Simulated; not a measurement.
The vanadium ion V4+, configuration [Ar] 3d0.5 4d0.5 (fractional occupations, a model configuration).

All-electron calculation, Dirac Kohn-Sham, LDA (Slater exchange, VWN5 correlation), spin-unpolarised, spherical densities, point nucleus; open shells are shared between the two j in proportion to 2j + 1. Program: a radial shooting solver on a logarithmic mesh with Libxc functionals.

Energy parts (eV):
total: -25656.363
kinetic: 25922.967
electron-nucleus: -60011.551
Hartree: 9557.227
exchange-correlation: -1125.006

Orbitals (lengths in bohr, moments of r in powers of bohr; r(max) is where P^2 peaks):
| orbital | occ. | eigenvalue (eV) | r(max) | small-component weight |
|---|---|---|---|---|
| 1s1/2 | 2 | -5412.422 | 0.04358 | 6.78e-03 |
| 2s1/2 | 2 | -664.9954 | 0.2563 | 1.20e-03 |
| 2p1/2 | 2 | -571.3180 | 0.2066 | 1.18e-03 |
| 2p3/2 | 4 | -564.2456 | 0.2089 | 1.17e-03 |
| 3s1/2 | 2 | -128.3226 | 0.8075 | 2.73e-04 |
| 3p1/2 | 2 | -102.2685 | 0.8195 | 2.45e-04 |
| 3p3/2 | 4 | -101.3226 | 0.8256 | 2.42e-04 |
| 3d3/2 | 0.2 | -60.5404 | 0.7975 | 1.76e-04 |
| 3d5/2 | 0.3 | -60.4344 | 0.7991 | 1.75e-04 |
| 4s1/2 | 0 | -41.5499 | 2.094 | 6.95e-05 |
| 4p1/2 | 0 | -34.6688 | 2.303 | 5.97e-05 |
| 4p3/2 | 0 | -34.4975 | 2.316 | 5.93e-05 |
| 4d3/2 | 0.2 | -24.5427 | 2.842 | 4.31e-05 |
| 4d5/2 | 0.3 | -24.5232 | 2.845 | 4.30e-05 |
| 4f5/2 | 0 | -17.5805 | 3.164 | 2.24e-05 |
| 4f7/2 | 0 | -17.5796 | 3.164 | 2.24e-05 |
| 5d3/2 | 0 | -13.5330 | 5.679 | 2.30e-05 |
| 5d5/2 | 0 | -13.5241 | 5.683 | 2.30e-05 |

The highest occupied level is 4d5/2 at -24.523 eV. The configuration is held as typed, so some empty levels lie below it. The density falls to 0.001 e/bohr^3 at r = 3.57 bohr.

Run time: the run behind this took 0.13 s of wall time on one thread (processor not recorded).
